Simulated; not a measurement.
Relaxation of TiCl(OH)3 (start shape: square planar, trans Cl/O, O/O). Method: PBE-D3(BJ)/def2-TZVP, restricted.

Input:
```yaml
crystal:
  periodic: [false, false, false]
  atoms:
    - { symbol: Ti, position_ang: [0.0, -0.2794, 0.1099] }
    - { symbol: O, position_ang: [2.171, -0.2794, 0.1099] }
    - { symbol: H, position_ang: [2.5809, -0.2794, 0.989] }
    - { symbol: O, position_ang: [0.0, 1.8916, 0.1099] }
    - { symbol: H, position_ang: [0.0, 2.3015, -0.7692] }
    - { symbol: O, position_ang: [-2.171, -0.2794, 0.1099] }
    - { symbol: H, position_ang: [-2.5809, -0.2794, -0.7692] }
    - { symbol: Cl, position_ang: [0.0, -2.7962, 0.1099] }
basis:
  gaussian: { orbitals: def2-TZVP }
hamiltonian:
  xc: pbe
  dispersion: d3bj
magnetization:
  spin_polarized: false
relax:
  f_tol: 0.004
  max_steps: 150
  escape_saddle: false
```

Output:

```
[...]
these checks for a lower state are left out or cut short: starts, cluster_reference, orbital_swaps, neighbouring_geometries, increment
integrals: 0.13 GiB planned
1254 factors; their error is unknown
mean field: 0.80 GiB planned
mean field -41820.55137197 eV, -1536.8769159320 hartree, gradient 1.3e-5 eV, S^2 0.000000; 0 other end points of the search recorded, 0 dependent functions left out
the calculation of the forces begins
reference -41820.55142285 eV, -1536.8769178019 hartree; 33, 33 occupied and 160, 160 virtual orbitals, 1254 factors
relax step  19: F+E_penalty+E_count = -41820.71820711 eV  Δ(F+E_penalty+E_count) = +4.107e-4 eV  max|allowed force component| = 3.129e-1 eV/Å  Δτ_max = 0.0507 Å  (35 SCF iters, rejected (line search))
these checks for a lower state are left out or cut short: starts, cluster_reference, orbital_swaps, neighbouring_geometries, increment
integrals: 0.13 GiB planned
1254 factors; their error is unknown
mean field: 0.80 GiB planned
mean field evaluation 256: about -41820.5553 eV, gradient 1.4e-5 eV
mean field -41820.55526076 eV, -1536.8770588425 hartree, gradient 1.4e-5 eV, S^2 0.000000; 0 other end points of the search recorded, 0 dependent functions left out
the calculation of the forces begins
reference -41820.55531172 eV, -1536.8770607152 hartree; 33, 33 occupied and 160, 160 virtual orbitals, 1254 factors
relax step  20: F+E_penalty+E_count = -41820.72238363 eV  Δ(F+E_penalty+E_count) = -3.766e-3 eV  max|allowed force component| = 1.324e-1 eV/Å  Δτ_max = 0.0251 Å  (35 SCF iters, accepted)
these checks for a lower state are left out or cut short: starts, cluster_reference, orbital_swaps, neighbouring_geometries, increment
integrals: 0.13 GiB planned
1254 factors; their error is unknown
mean field: 0.80 GiB planned
mean field -41820.55798578 eV, -1536.8771589852 hartree, gradient 2.1e-5 eV, S^2 0.000000; 0 other end points of the search recorded, 0 dependent functions left out
the calculation of the forces begins
reference -41820.55803673 eV, -1536.8771608576 hartree; 33, 33 occupied and 160, 160 virtual orbitals, 1254 factors
relax step  21: F+E_penalty+E_count = -41820.72527718 eV  Δ(F+E_penalty+E_count) = -2.894e-3 eV  max|allowed force component| = 1.215e-2 eV/Å  Δτ_max = 0.0630 Å  (34 SCF iters, accepted)
these checks for a lower state are left out or cut short: starts, cluster_reference, orbital_swaps, neighbouring_geometries, increment
integrals: 0.13 GiB planned
1254 factors; their error is unknown
mean field: 0.80 GiB planned
mean field -41820.55808355 eV, -1536.8771625779 hartree, gradient 1.3e-5 eV, S^2 0.000000; 0 other end points of the search recorded, 0 dependent functions left out
the calculation of the forces begins
reference -41820.55813449 eV, -1536.8771644499 hartree; 33, 33 occupied and 160, 160 virtual orbitals, 1254 factors
relax step  22: F+E_penalty+E_count = -41820.72554611 eV  Δ(F+E_penalty+E_count) = -2.689e-4 eV  max|allowed force component| = 3.360e-2 eV/Å  Δτ_max = 0.0244 Å  (35 SCF iters, accepted)
these checks for a lower state are left out or cut short: starts, cluster_reference, orbital_swaps, neighbouring_geometries, increment
integrals: 0.13 GiB planned
1254 factors; their error is unknown
mean field: 0.80 GiB planned
mean field -41820.46036514 eV, -1536.8735714926 hartree, gradient 1.1e-5 eV, S^2 0.000000; 0 other end points of the search recorded, 0 dependent functions left out
the calculation of the forces begins
reference -41820.46041650 eV, -1536.8735733802 hartree; 33, 33 occupied and 160, 160 virtual orbitals, 1254 factors
relax step  23: F+E_penalty+E_count = -41820.62751575 eV  Δ(F+E_penalty+E_count) = +9.803e-2 eV  max|allowed force component| = 1.831e0 eV/Å  Δτ_max = 0.1954 Å  (40 SCF iters, rejected (line search))
these checks for a lower state are left out or cut short: starts, cluster_reference, orbital_swaps, neighbouring_geometries, increment
integrals: 0.13 GiB planned
1254 factors; their error is unknown
mean field: 0.80 GiB planned
mean field -41820.55843976 eV, -1536.8771756687 hartree, gradient 1.4e-5 eV, S^2 0.000000; 0 other end points of the search recorded, 0 dependent functions left out
the calculation of the forces begins
reference -41820.55849070 eV, -1536.8771775406 hartree; 33, 33 occupied and 160, 160 virtual orbitals, 1254 factors
relax step  24: F+E_penalty+E_count = -41820.72586063 eV  Δ(F+E_penalty+E_count) = -3.145e-4 eV  max|allowed force component| = 7.072e-3 eV/Å  Δτ_max = 0.0254 Å  (35 SCF iters, accepted)
these checks for a lower state are left out or cut short: starts, cluster_reference, orbital_swaps, neighbouring_geometries, increment
integrals: 0.13 GiB planned
1254 factors; their error is unknown
mean field: 0.80 GiB planned
mean field evaluation 288: about -41820.5721 eV, gradient 2.3e-3 eV
mean field -41820.55853665 eV, -1536.8771792290 hartree, gradient 1.3e-5 eV, S^2 0.000000; 0 other end points of the search recorded, 0 dependent functions left out
the calculation of the forces begins
reference -41820.55858757 eV, -1536.8771811006 hartree; 33, 33 occupied and 160, 160 virtual orbitals, 1254 factors
relax step  25: F+E_penalty+E_count = -41820.72593960 eV  Δ(F+E_penalty+E_count) = -7.896e-5 eV  max|allowed force component| = 1.021e-2 eV/Å  Δτ_max = 0.0118 Å  (35 SCF iters, accepted)
these checks for a lower state are left out or cut short: starts, cluster_reference, orbital_swaps, neighbouring_geometries, increment
integrals: 0.13 GiB planned
1254 factors; their error is unknown
mean field: 0.80 GiB planned
mean field -41820.55855848 eV, -1536.8771800313 hartree, gradient 1.5e-5 eV, S^2 0.000000; 0 other end points of the search recorded, 0 dependent functions left out
the calculation of the forces begins
reference -41820.55860939 eV, -1536.8771819024 hartree; 33, 33 occupied and 160, 160 virtual orbitals, 1254 factors
relax step  26: F+E_penalty+E_count = -41820.72596734 eV  Δ(F+E_penalty+E_count) = -2.774e-5 eV  max|allowed force component| = 8.219e-3 eV/Å  Δτ_max = 0.0112 Å  (35 SCF iters, accepted)
these checks for a lower state are left out or cut short: starts, cluster_reference, orbital_swaps, neighbouring_geometries, increment
integrals: 0.13 GiB planned
1254 factors; their error is unknown
mean field: 0.80 GiB planned
mean field -41820.55849684 eV, -1536.8771777662 hartree, gradient 1.5e-5 eV, S^2 0.000000; 0 other end points of the search recorded, 0 dependent functions left out
the calculation of the forces begins
reference -41820.55854775 eV, -1536.8771796373 hartree; 33, 33 occupied and 160, 160 virtual orbitals, 1254 factors
relax step  27: F+E_penalty+E_count = -41820.72595616 eV  Δ(F+E_penalty+E_count) = +1.118e-5 eV  max|allowed force component| = 3.912e-2 eV/Å  Δτ_max = 0.0056 Å  (37 SCF iters, rejected (line search))
these checks for a lower state are left out or cut short: starts, cluster_reference, orbital_swaps, neighbouring_geometries, increment
integrals: 0.13 GiB planned
1254 factors; their error is unknown
mean field: 0.80 GiB planned
mean field -41820.55855796 eV, -1536.8771800123 hartree, gradient 1.6e-5 eV, S^2 0.000000; 0 other end points of the search recorded, 0 dependent functions left out
the calculation of the forces begins
reference -41820.55860887 eV, -1536.8771818834 hartree; 33, 33 occupied and 160, 160 virtual orbitals, 1254 factors
relax step  28: F+E_penalty+E_count = -41820.72599084 eV  Δ(F+E_penalty+E_count) = -2.350e-5 eV  max|allowed force component| = 3.458e-3 eV/Å  Δτ_max = 0.0028 Å  (36 SCF iters, accepted)
integrals: 0.13 GiB planned
1254 factors; their error is unknown
mean field: 0.80 GiB planned
mean field evaluation 320: about -41805.1271 eV, gradient 9.9e1 eV
mean field -41820.55855796 eV, -1536.8771800123 hartree, gradient 8.5e-5 eV, S^2 0.000000; 1 other end points of the search recorded, 0 dependent functions left out
the calculation of the forces begins
reference -41820.55860887 eV, -1536.8771818834 hartree; 33, 33 occupied and 160, 160 virtual orbitals, 1254 factors
Total energy: -41820.72604176 eV, -1536.8833349283 hartree
Atom 0 at     0.187305    -0.056179    -0.156586 Å, force     0.003115     0.000852    -0.001901 eV/Å
Atom 1 at     1.547371    -0.247208     1.021853 Å, force    -0.000118     0.000124    -0.000922 eV/Å
Atom 2 at     1.531961    -0.739571     1.858491 Å, force    -0.000834     0.000176     0.000118 eV/Å
Atom 3 at     0.402571     1.538153    -0.985309 Å, force     0.000571    -0.001321     0.000734 eV/Å
Atom 4 at    -0.294956     2.110921    -1.343074 Å, force    -0.000643    -0.000286     0.000331 eV/Å
Atom 5 at    -1.410262    -0.163473     0.659284 Å, force    -0.003458     0.000017     0.001972 eV/Å
Atom 6 at    -2.192996    -0.730299     0.599084 Å, force     0.001205     0.000352    -0.000238 eV/Å
Atom 7 at     0.229007    -1.712444    -1.653643 Å, force     0.000163     0.000086    -0.000093 eV/Å
Dipole moment:    -0.525504     0.044509     0.338649 e Å
```

Vibrations at the relaxed geometry, end of the output:

```
Total energy: -41820.72603694 eV, -1536.8833347513 hartree
Atom 0 at     0.187305    -0.056179    -0.156586 Å, force     0.003122     0.000787    -0.002005 eV/Å
Atom 1 at     1.547371    -0.247208     1.021853 Å, force    -0.000105     0.000091    -0.000856 eV/Å
Atom 2 at     1.531961    -0.739571     1.858491 Å, force    -0.000827     0.000176     0.000122 eV/Å
Atom 3 at     0.402570     1.538153    -0.985309 Å, force     0.000560    -0.001272     0.000715 eV/Å
Atom 4 at    -0.294955     2.110921    -1.343074 Å, force    -0.000640    -0.000272     0.000312 eV/Å
Atom 5 at    -1.410262    -0.163473     0.659284 Å, force    -0.003435    -0.000014     0.001921 eV/Å
Atom 6 at    -2.192996    -0.730299     0.599084 Å, force     0.001185     0.000344    -0.000192 eV/Å
Atom 7 at     0.229007    -1.712444    -1.653643 Å, force     0.000140     0.000160    -0.000018 eV/Å
Dipole moment:    -0.525502     0.044509     0.338648 e Å
Vibrations: 117.62 145.84 153.80 180.15 183.21 214.50 240.07 271.01 335.50 432.23 458.67 496.81 702.09 768.88 770.03 3750.60 3753.52 3788.39 cm⁻¹, zero-point energy 1.039169 eV
```

Outcome: the intended bonds are there, in a shape that is tetrahedral; minimum. Another start of this set ends 0.71 kcal/mol lower at this level (tetrahedral; that end against this one: another conformation, H–O–Ti–O torsions 10/130° against 28/120/150°; C3). Bonds are judged by distance (1.2 times the sum of covalent radii, 1.32 for bridging hydrogen, 1.5 where pieces are held stiffly; atoms across a flat four-ring of two O, N, S or halogen bridges, and doubly bridged s-block atoms, are not joined).
